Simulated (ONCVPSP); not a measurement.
## Tb: ONCV pseudisation with LDA (Perdew-Zunger), scalar-relativistic reference atom.

ONCVPSP 4.0.1 input, shortened (lines: element, Z, core and valence counts, functional; n l f; lmax; l rc ep ncon nbas qcut; lloc lpopt rc5 dvloc0; l nproj debl; icmod fcfact rcfact), LDA (Perdew-Zunger), scalar-relativistic:

```
  Tb 65.00    9    4        3      upf
    1    0    2.00
    2    0    2.00
    2    1    6.00
    3    0    2.00
    3    1    6.00
    3    2   10.00
    4    0    2.00
    4    1    6.00
    4    2   10.00
    4    3    9.00
    5    0    2.00
    5    1    6.00
    6    0    2.00
    3
    0    2.55    0.00    5    8    5.20
    1    1.45    0.00    5   10    6.10
    2    2.25    0.03    5    9    4.00
    3    1.40    0.00    4    8   14.80
    4    4    0.95   -1.00
    0    3    3.20
    1    2    1.40
    2    1    2.00
    3    2    0.80
    3    4.00    1.35
```

All-electron outer shells of the reference configuration (LDA (Perdew-Zunger), scalar-relativistic, ld1.x):

```tsv
shell	level (eV)	outermost node (bohr)	outermost maximum (bohr)
5s	-47.62	0.64	1.18
5p	-24.94	0.69	1.35
6s	-3.86	1.60	3.45
4f	-3.24	–	0.56
```

Task: Does this generation succeed?

Result: No. ONCVPSP 4.0.1 stopped with "sratom123: lschfb convergence ERROR n,l,iter= 4 3 4": the all-electron bound-state solver failed for one shell.

Time and hardware: the ONCVPSP run behind this lasted 0.06 s of wall time on one thread (processor not recorded).
